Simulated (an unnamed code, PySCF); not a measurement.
Gas-phase reaction (SMILES): [CH3][Al]([Br])[Br] + Cl (HCl) -> [Cl][Al]([Br])[Br] + C (CH4); hydrogen chloride cleaves one Al-C bond, a model of a ligand-exchange step.

Geometries: B3LYP-D3(BJ)/def2-TZVP minima from the unnamed code. Correlated levels leave the core frozen unless marked. Spin-orbit coupling is left out. The frozen core is the preceding noble-gas configuration, with the filled d and f shells of earlier blocks. No relativistic terms. CBS(X,Y): correlation extrapolated as X^-3; Hartree-Fock from the larger set. Thermal terms are rigid-rotor harmonic-oscillator values from B3LYP-D3(BJ) frequencies (unnamed code or PySCF) at 298.15 K and 1 atm. 1 Eh = 627.5095 kcal/mol.

```tsv
species	E, CCSD(T)/CBS(def2-TZVPPD,def2-QZVPPD) (unnamed code) (Eh)	E, wB97X-V/def2-TZVPD (unnamed code) (Eh)	H - E (Eh)
[CH3][Al]([Br])[Br]	-5427.38641	-5430.30498	0.04564
Cl (HCl)	-460.37886	-460.74931	0.01000
[Cl][Al]([Br])[Br]	-5847.36549	-5850.59551	0.01065
C (CH4)	-40.45806	-40.51531	0.04840
```

Question: Work out ΔE and ΔH at 298.15 K at the first level, then ΔH at the second.

Answer: 
1. ΔE = [(-5847.36549) + (-40.45806)] - [(-5427.38641) + (-460.37886)] = -0.05828 Eh = -36.6 kcal/mol at CCSD(T)/CBS(def2-TZVPPD,def2-QZVPPD).
2. The terms H - E add up to 0.00341 Eh, so ΔH = (-0.05828 + (0.00341))×627.5095 = -34.4 kcal/mol.
3. At wB97X-V/def2-TZVPD the same steps give ΔE = -35.5 and ΔH = -33.3 kcal/mol, a shift of +1.1 from the first level.
4. These values are not checked against measurement here, since the tables used lack a sound gas-phase enthalpy of formation for at least one species.
